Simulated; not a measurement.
Program: an electronic-structure code.

input.yaml

```yaml
accuracy: low
crystal:
  lattice:
    - [8.78762, 0.0, 0.0]
    - [0.0, 8.78762, 0.0]
    - [0.0, 0.0, 8.78762]
  atoms:
    - { symbol: Si, position: [-0.00110586, 0.27741073, 0.4236575] }
    - { symbol: F, position: [-0.02120998, 0.26159723, 0.24936903] }
    - { symbol: F, position: [-0.10741285, 0.16378665, 0.51519827] }
    - { symbol: F, position: [0.17082223, 0.24282042, 0.4605739] }
    - { symbol: F, position: [-0.04991025, 0.44504475, 0.47626829] }
    - { symbol: Si, position: [0.67610414, 0.0818201, 0.84551722] }
    - { symbol: F, position: [0.83253551, 0.16751072, 0.83821493] }
    - { symbol: F, position: [0.66905882, 0.01793128, 1.01176543] }
    - { symbol: F, position: [0.53812235, 0.18471886, 0.79323362] }
    - { symbol: F, position: [0.67877061, -0.06271197, 0.73663778] }
    - { symbol: C, position: [0.63382478, 0.56506104, 0.91590132] }
    - { symbol: F, position: [0.77558446, 0.55884102, 0.97788154] }
    - { symbol: F, position: [0.54660264, 0.46012774, 0.98110564] }
    - { symbol: F, position: [0.57646089, 0.70472398, 0.94163835] }
    - { symbol: F, position: [0.64519433, 0.53763588, 0.76622369] }
    - { symbol: C, position: [0.16472333, 1.03172518, 0.83205304] }
    - { symbol: F, position: [0.17605387, 1.18369462, 0.8253735] }
    - { symbol: F, position: [0.28751989, 0.98407363, 0.91037546] }
    - { symbol: F, position: [0.0427734, 0.98640398, 0.91261426] }
    - { symbol: F, position: [0.16220188, 0.97431717, 0.6923211] }
    - { symbol: C, position: [0.11882299, 0.54202281, 0.82923668] }
    - { symbol: F, position: [0.13402991, 0.5471424, 0.9783926] }
    - { symbol: F, position: [0.00019709, 0.45291911, 0.80750224] }
    - { symbol: F, position: [0.09114188, 0.68358815, 0.78569613] }
    - { symbol: F, position: [0.22739104, 0.47612181, 0.75256252] }
    - { symbol: C, position: [0.7013812, 0.78020805, 0.36822375] }
    - { symbol: F, position: [0.80387122, 0.89233942, 0.41239342] }
    - { symbol: F, position: [0.62350825, 0.74154821, 0.49461431] }
    - { symbol: F, position: [0.60187245, 0.84069089, 0.27214318] }
    - { symbol: F, position: [0.7725288, 0.6645402, 0.31382179] }
    - { symbol: C, position: [0.21364248, 0.8035892, 0.31449863] }
    - { symbol: F, position: [0.2453184, 0.95195942, 0.31609317] }
    - { symbol: F, position: [0.23465331, 0.74113857, 0.45248284] }
    - { symbol: F, position: [0.05871748, 0.78308504, 0.28259348] }
    - { symbol: F, position: [0.29865532, 0.72976492, 0.21815576] }
    - { symbol: C, position: [0.54320123, 0.25823927, 0.34713967] }
    - { symbol: F, position: [0.55879849, 0.3373075, 0.48545455] }
    - { symbol: F, position: [0.47504261, 0.12777513, 0.36970547] }
    - { symbol: F, position: [0.45410912, 0.34369818, 0.26420593] }
    - { symbol: F, position: [0.67889193, 0.24148609, 0.27408807] }
basis:
  ecutwfc: 420.0
kpoints:
  mp_grid: { grid: [1, 1, 1] }
hamiltonian:
  xc: pbe
  dispersion: d3bj
scf:
  occupations: { method: fermi_dirac, width: 0.05 }
  lower_state_search: "off"
  max_iter: 94
md:
  timestep: 1
  n_steps: 25
  ensemble: nvt_langevin
  temperature: 250.0
  initial_velocities: maxwell_boltzmann
  seed: 509909
  temperature_schedule: [{ n_steps: 500, end_temperature: 100.0 }]
```

Run as:

```bash
$ dft run input.yaml --threads 2 --pin off --max-ram 5120MiB --backend cpu --events-out ev --progress --plain --runs-dir out
```

Question: What happens when this is run?

Answer: The program refused the input.

```
Error: invalid value for `md.temperature_schedule`: takes 500 steps (the sum of its n_steps), more than the run's md.n_steps: 25 — raise that, or shorten the schedule
```

Time and hardware: the PBE-D3(BJ) dynamics run behind this (40 atoms in its input) lasted 0.09 s of wall time on 2 threads of Intel Xeon Platinum 8259CL (Skylake/Cascade Lake), with a peak memory of 0.12 GiB. The host was shared with other jobs. The program was a development build.
